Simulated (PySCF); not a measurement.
Spectra and structures to be paired. Method: PySCF 2.14.0, density-fitted response routines, TDDFT wB97X-D/def2-SVPD, vertical, gas phase, core orbitals frozen in the response. Geometries: GFN2-xTB; one conformer of each isolated species. Triplets are in the Tamm–Dancoff approximation.

A. `C1=C(C#C)[Si@@H](C=C1)F`
B. `C#CC1=CC(F)=C[SiH2]1`
C. `C(N(C)CC#C)(C)=S`

Lowest singlet levels (six at most, fewer where fewer were computed) with oscillator strengths:

1. 3.55 eV (f 0.141); 4.21 eV (f 0.001); 5.72 eV (f 0.003); 5.90 eV (f 0.050); 6.14 eV (f 0.001); 6.24 eV (f 0.004); T1 2.05 eV
2. 3.51 eV (f 0.000); 5.12 eV (f 0.273); 6.01 eV (f 0.066); 6.33 eV (f 0.011); 6.37 eV (f 0.052); 6.54 eV (f 0.008); T1 3.23 eV
3. 3.94 eV (f 0.184); 4.52 eV (f 0.000); 5.93 eV (f 0.068); 5.97 eV (f 0.000); 6.24 eV (f 0.002); 6.38 eV (f 0.001); T1 2.32 eV

Question: Match each spectrum to its molecule.

Answer: 1 = A, 2 = C, 3 = B.
- A: S1 at 3.55 eV, HOMO→LUMO (96%); Löwdin shares by element: HOMO carbon 68% or more (atoms not listed hold the other 32%); LUMO carbon 67% or more (atoms not listed hold the other 33%); HOMO -8.36 and LUMO -0.78 eV.
- B: S1 at 3.94 eV, HOMO→LUMO (96%); Löwdin shares by element: HOMO carbon 66% or more (atoms not listed hold the other 34%); LUMO carbon 64% or more (atoms not listed hold the other 36%); HOMO -8.40 and LUMO -0.50 eV; point group Cs, 2 of its 6 listed states under f = 0.0005.
- C: S1 at 3.51 eV, HOMO→LUMO (98%); S1 has the pattern of n→π* at C=S; HOMO -7.76 and LUMO 0.90 eV.
A and C have S1 within 0.05 eV of each other; their strongest listed levels stand at 3.55 eV (f 0.141) and 5.12 eV (f 0.273).

Time and hardware: 3 timed runs behind this (TDDFT wB97X-D/def2-SVPD; inputs of 13 to 17 atoms) took 35 to 57 s of wall time each, on one thread of Arm Neoverse V1 or Intel Xeon Platinum 8488C. The hosts were shared, so the times are rough.
